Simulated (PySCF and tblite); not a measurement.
Results of a calculation; reference values are marked as such.
C4H7F3O, numbered as in [CH3:1][O:2][CH2:3][CH2:4][C:5]([F:6])([F:7])[F:8].

The ensemble was built from 90 distance-geometry starts (ETKDG and KDG, MMFF94s, GFN2-xTB) and rests on PBE0-D3(BJ)/def2-SVP geometries. Energies: PBE0-D3(BJ)/def2-TZVP, with GFN2-xTB thermal terms (modes under about 100 cm⁻¹ blended into free rotors). Symmetry numbers and mirror images are counted. Conformers within 4 kcal/mol (GFN2-xTB free energy) were kept, 7 at most. Codes: tblite and PySCF.

Rotational constants are equilibrium values for the commonest isotopes; dipoles come from the energy level named.

Torsions listed: C1–O2–C3–C4, O2–C3–C4–C5. Of a mirror pair one member is shown.

| conformer | shape | symmetry | weight % |
| --- | --- | --- | --- |
| 1 | -179°, -179° | Cs | 60.3 |
| 2 | -176°, 69° | C1 (pair) | 27.7 |
| 3 | 76°, 174° | C1 (pair) | 9.3 |
| 4 | -68°, -57° | C1 (pair) | 2.7 |

Sets of constants, in random order:

```tsv
set	A (MHz)	B (MHz)	C (MHz)	abs μa (D)	abs μb (D)	abs μc (D)
P	4795	908	895	2.18	0.19	0.02
Q	4189	1135	1096	2.16	2.01	0.03
R	3677	1316	1238	1.60	0.84	2.29
S	4285	989	962	1.75	1.13	0.05
```

Question: Match each set to its conformer.

Answer: P is conformer 1, Q is conformer 2, R is conformer 4, S is conformer 3.

A run of the calculation behind this (15 atoms in its input) took 10 min on one thread of Intel Xeon Platinum 8259CL. The host was shared, so the time is rough.
